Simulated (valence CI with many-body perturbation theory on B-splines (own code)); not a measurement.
## E1 line list for Es LXVIII

Level of theory: configuration interaction combined with many-body perturbation theory (CI+MBPT): four valence electrons over a frozen Dirac-Fock core [Ar] 3d10, a basis of 11 s, 11 p, 9 d, 7 f, 5 g, 2 h, 1 i functions for each j, with the one-electron correlation potential Σ1, the two-electron term Σ2, the three-electron term Σ3, Breit, model QED; selected CI, second order for the rest (own B-spline code, finite nucleus).

The last digits are not significant, and no measured levels were compared; by estimate large intervals hold to a few tenths of a per cent, small ones and those within an open d or f shell to about a per cent.

Lines 1 to 50 of 246 in falling wavelength, among levels below 12146 × 10³ cm⁻¹, chosen from the strongest by gf and those to the six lowest levels. Wavelengths and rates use the calculated energies. Electric multipoles are in the length gauge, E1 and E2 with the static RPA response of the core. Weak lines are less certain than strong ones. Lines between different terms over intervals too small for the method are left out, as are lines whose strength nearly cancels. The highest levels of a list are the least certain.

Levels are named by their leading jj configuration (3d3/2^4 stands for four electrons in 3d with j = 3/2), which in mixed levels can hold well under half, so a name can repeat and another be missing. Letters in brackets count levels of one name in rising energy.

| λ vac (Å) | Upper | Lower | A (s⁻¹) | S (a.u.) |
| --- | --- | --- | --- | --- |
| 90.30 | (4s 4p1/2 4p3/2 4d3/2) J=3 [a] | (4s^2 4p3/2 4d3/2) J=2 | 1.06e+10 | 2.69e-02 |
| 85.20 | (4s 4p1/2 4p3/2 4d5/2) J=4 [a] | (4s^2 4p3/2 4d5/2) J=4 | 7.54e+09 | 2.07e-02 |
| 83.88 | (4s 4p1/2^2 4d3/2) J=2 | (4s^2 4p1/2 4d3/2) J=1 | 2.39e+10 | 3.49e-02 |
| 83.64 | (4s 4p1/2 4p3/2 4d3/2) J=4 | (4s^2 4p3/2 4d3/2) J=3 | 2.68e+10 | 6.96e-02 |
| 80.01 | (4s 4p1/2 4p3/2 4d5/2) J=4 [b] | (4s^2 4p3/2 4d5/2) J=3 | 1.19e+10 | 2.72e-02 |
| 76.99 | (4s 4p1/2 4p3/2 4d3/2) J=2 [b] | (4s^2 4p3/2 4d3/2) J=2 | 2.86e+10 | 3.22e-02 |
| 76.88 | (4s 4p1/2 4p3/2 4d5/2) J=5 | (4s^2 4p3/2 4d5/2) J=4 | 3.75e+10 | 9.25e-02 |
| 76.68 | (4s 4p1/2 4p3/2 4d5/2) J=3 [a] | (4s^2 4p3/2 4d5/2) J=2 | 1.44e+10 | 2.25e-02 |
| 76.07 | (4s 4p1/2^2 4p3/2) J=2 | (4s^2 4p1/2 4p3/2) J=2 | 3.16e+10 | 3.44e-02 |
| 75.44 | (4s 4p1/2 4p3/2 4d5/2) J=4 [c] | (4s^2 4p3/2 4d5/2) J=3 | 2.69e+10 | 5.13e-02 |
| 75.41 | (4s 4p1/2 4p3/2^2) J=3 | (4s^2 4p3/2^2) J=2 | 3.65e+10 | 5.41e-02 |
| 75.32 | (4s 4p1/2^2 4f5/2) J=3 | (4s^2 4p1/2 4f5/2) J=2 | 4.74e+10 | 7.00e-02 |
| 75.02 | (4s 4p1/2^2 4d5/2) J=3 | (4s^2 4p1/2 4d5/2) J=3 | 3.26e+10 | 4.75e-02 |
| 74.81 | (4s 4p1/2 4p3/2 4d3/2) J=2 [c] | (4s^2 4p3/2 4d3/2) J=1 | 2.17e+10 | 2.24e-02 |
| 74.79 | (4s 4p1/2 4p3/2 4d3/2) J=3 [b] | (4s^2 4p3/2 4d3/2) J=2 | 1.76e+10 | 2.55e-02 |
| 74.22 | (4s 4p1/2^2 4d5/2) J=3 | (4s^2 4p1/2 4d5/2) J=2 | 4.52e+10 | 6.38e-02 |
| 74.11 | (4s 4p1/2 4p3/2 4d3/2) J=1 [c] | (4s^2 4p3/2 4d3/2) J=1 | 4.52e+10 | 2.72e-02 |
| 73.92 | (4p1/2^2 4p3/2^2) J=2 | (4s 4p1/2 4p3/2^2) J=2 [b] | 3.16e+10 | 3.15e-02 |
| 73.73 | (4s 4p1/2 4p3/2 4d5/2) J=3 [b] | (4s^2 4p3/2 4d5/2) J=2 | 2.74e+10 | 3.80e-02 |
| 73.63 | (4s 4p1/2^2 4f7/2) J=4 | (4s^2 4p1/2 4f7/2) J=4 | 3.70e+10 | 6.56e-02 |
| 73.56 | (4s 4p1/2 4p3/2 4d3/2) J=3 [c] | (4s^2 4p3/2 4d3/2) J=3 | 4.79e+10 | 6.59e-02 |
| 73.42 | (4s 4p1/2^2 4f7/2) J=4 | (4s^2 4p1/2 4f7/2) J=3 | 6.37e+10 | 1.12e-01 |
| 73.27 | (4s 4p1/2^2 4p3/2) J=2 | (4s^2 4p1/2 4p3/2) J=1 | 3.53e+10 | 3.43e-02 |
| 73.04 | (4s 4p1/2 4p3/2 4d5/2) J=1 [c] | (4s^2 4p3/2 4d5/2) J=1 | 4.23e+10 | 2.44e-02 |
| 72.46 | (4s 4p1/2^2 4d3/2) J=1 | (4s^2 4p1/2 4d3/2) J=2 | 7.21e+10 | 4.06e-02 |
| 72.42 | (4s 4p1/2 4p3/2 4d5/2) J=2 [b] | (4s^2 4p3/2 4d5/2) J=2 | 1.99e+10 | 1.87e-02 |
| 72.39 | (4s 4p1/2 4p3/2^2) J=1 [a] | (4s^2 4p3/2^2) J=0 | 3.06e+10 | 1.72e-02 |
| 72.18 | (4s 4p1/2 4p3/2 4d5/2) J=2 [d] | (4s^2 4p3/2 4d5/2) J=1 | 4.70e+10 | 4.36e-02 |
| 71.96 | (4s 4p1/2^2 4f5/2) J=2 | (4s^2 4p1/2 4f5/2) J=3 | 7.38e+10 | 6.78e-02 |
| 71.22 | (4s 4p1/2^2 4f7/2) J=3 | (4s^2 4p1/2 4f7/2) J=4 | 7.29e+10 | 9.10e-02 |
| 71.05 | (4s 4p1/2^2 4f5/2) J=3 | (4s^2 4p1/2 4f5/2) J=3 | 4.43e+10 | 5.49e-02 |
| 71.03 | (4s 4p1/2^2 4f7/2) J=3 | (4s^2 4p1/2 4f7/2) J=3 | 2.25e+10 | 2.79e-02 |
| 70.62 | (4s 4p1/2 4p3/2 4d5/2) J=2 [c] | (4s^2 4p3/2 4d5/2) J=2 | 1.96e+10 | 1.70e-02 |
| 69.91 | (4s 4p1/2^2 4d3/2) J=2 | (4s^2 4p1/2 4d3/2) J=2 | 5.23e+10 | 4.41e-02 |
| 69.83 | (4s 4p1/2^2 4d5/2) J=2 | (4s^2 4p1/2 4d5/2) J=3 | 7.91e+10 | 6.64e-02 |
| 69.34 | (4s 4p1/2 4p3/2 4d5/2) J=3 [d] | (4s^2 4p3/2 4d5/2) J=3 | 4.63e+10 | 5.33e-02 |
| 69.13 | (4s 4p1/2^2 4d5/2) J=2 | (4s^2 4p1/2 4d5/2) J=2 | 2.16e+10 | 1.77e-02 |
| 68.63 | (4s 4p1/2 4p3/2 4d5/2) J=4 [b] | (4s^2 4p3/2 4d5/2) J=4 | 2.63e+10 | 3.78e-02 |
| 68.29 | (4s 4p1/2 4p3/2 4d5/2) J=2 [e] | (4s^2 4p3/2 4d5/2) J=3 | 6.18e+10 | 4.86e-02 |
| 68.21 | (4p1/2^2 4p3/2^2) J=0 | (4s 4p1/2 4p3/2^2) J=1 [a] | 1.11e+11 | 1.74e-02 |
| 67.23 | (4s 4p1/2^2 4p3/2) J=1 | (4s^2 4p1/2 4p3/2) J=2 | 9.81e+10 | 4.42e-02 |
| 66.97 | (4s 4p1/2 4p3/2^2) J=1 [a] | (4s^2 4p3/2^2) J=2 | 3.70e+10 | 1.65e-02 |
| 66.48 | (4s 4p1/2 4p3/2^2) J=2 [b] | (4s^2 4p3/2^2) J=2 | 5.76e+10 | 4.17e-02 |
| 66.17 | (4s 4p1/2 4p3/2 4d5/2) J=3 [c] | (4s^2 4p3/2 4d5/2) J=4 | 6.16e+10 | 6.17e-02 |
| 65.61 | (4s 4p1/2 4p3/2^2) J=1 [b] | (4s^2 4p3/2^2) J=2 | 4.06e+10 | 1.70e-02 |
| 65.32 | (4p1/2^2 4p3/2^2) J=2 | (4s 4p1/2 4p3/2^2) J=3 | 1.17e+11 | 8.06e-02 |
| 65.29 | (4s 4p1/2 4p3/2 4d3/2) J=1 [d] | (4s^2 4p3/2 4d3/2) J=2 | 4.68e+10 | 1.93e-02 |
| 65.24 | (4s 4p1/2 4p3/2 4d5/2) J=4 [c] | (4s^2 4p3/2 4d5/2) J=4 | 2.74e+10 | 3.38e-02 |
| 65.04 | (4s 4p1/2^2 4p3/2) J=1 | (4s^2 4p1/2 4p3/2) J=1 | 2.90e+10 | 1.18e-02 |
| 64.97 | (4s 4p1/2 4p3/2 4d3/2) J=2 [d] | (4s^2 4p3/2 4d3/2) J=3 | 7.03e+10 | 4.75e-02 |

Timing: the run behind this took 3.4 min of wall time on one thread of Arm Neoverse V1. The host was shared with other jobs.
